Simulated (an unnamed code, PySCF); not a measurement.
This unnamed-code input computes a PBE0/def2-TZVPD energy:

Unnamed-code input:
```yaml
crystal:
  periodic: [false, false, false]
  atoms:
    - {symbol: C, position_ang: [-1.47973244, 0.22493422, 0.26101018]}
    - {symbol: C, position_ang: [-0.56098924, -1.01898800, 0.19789794]}
    - {symbol: C, position_ang: [0.66397560, -0.08284509, 0.24969577]}
    - {symbol: C, position_ang: [-0.28337810, 1.10566747, -0.16997662]}
    - {symbol: N, position_ang: [1.76012781, -0.36693443, -0.60188157]}
    - {symbol: H, position_ang: [-1.79594478, 0.44810131, 1.28030313]}
    - {symbol: H, position_ang: [-2.35483935, 0.23384940, -0.38659747]}
    - {symbol: H, position_ang: [-0.60627575, -1.51340643, -0.77285418]}
    - {symbol: H, position_ang: [-0.65838634, -1.76518574, 0.98554303]}
    - {symbol: H, position_ang: [0.99352857, 0.08912077, 1.28489338]}
    - {symbol: H, position_ang: [-0.12850974, 2.06102873, 0.32922673]}
    - {symbol: H, position_ang: [-0.25073914, 1.24936067, -1.24984252]}
    - {symbol: H, position_ang: [2.44101704, 0.39306058, -0.48926457]}
basis:
  gaussian:
    orbitals: def2-TZVPD
hamiltonian:
  xc: {name: PBE0}
magnetization: {spin_polarized: true, initial_magnetization: 1}
output: {forces: true}
```

**Question.** Write an input for the same energy in PySCF and say what it gives.

**Answer.** 
```python
from pyscf import gto, scf, dft

mol = gto.M(
    atom='''
    C    -1.47973244    0.22493422    0.26101018
    C    -0.56098924   -1.01898800    0.19789794
    C     0.66397560   -0.08284509    0.24969577
    C    -0.28337810    1.10566747   -0.16997662
    N     1.76012781   -0.36693443   -0.60188157
    H    -1.79594478    0.44810131    1.28030313
    H    -2.35483935    0.23384940   -0.38659747
    H    -0.60627575   -1.51340643   -0.77285418
    H    -0.65838634   -1.76518574    0.98554303
    H     0.99352857    0.08912077    1.28489338
    H    -0.12850974    2.06102873    0.32922673
    H    -0.25073914    1.24936067   -1.24984252
    H     2.44101704    0.39306058   -0.48926457
    ''',
    basis='def2-tzvpd',
    charge=0,
    spin=1,
    verbose=4,
)

mf = dft.UKS(mol, xc='pbe0').density_fit(auxbasis='def2-universal-jkfit')
mf.grids.level = 3
mf.conv_tol = 1e-9
mf.max_cycle = 100
mf.max_memory = 1500
mf.kernel()
if not mf.converged:
    mf = mf.newton()
    mf.kernel(mf.make_rdm1())
for _ in range(2):
    mo, _, stable, _ = mf.stability(return_status=True)
    if stable:
        break
    mf.kernel(mf.make_rdm1(mo, mf.mo_occ))
mf.analyze()
```
It gives -211.72275 Eh, and the unnamed code -211.72266 Eh, a difference of 0.09 mEh, from the treatment of integrals and grids.

It need not be the lowest isomer of its formula.
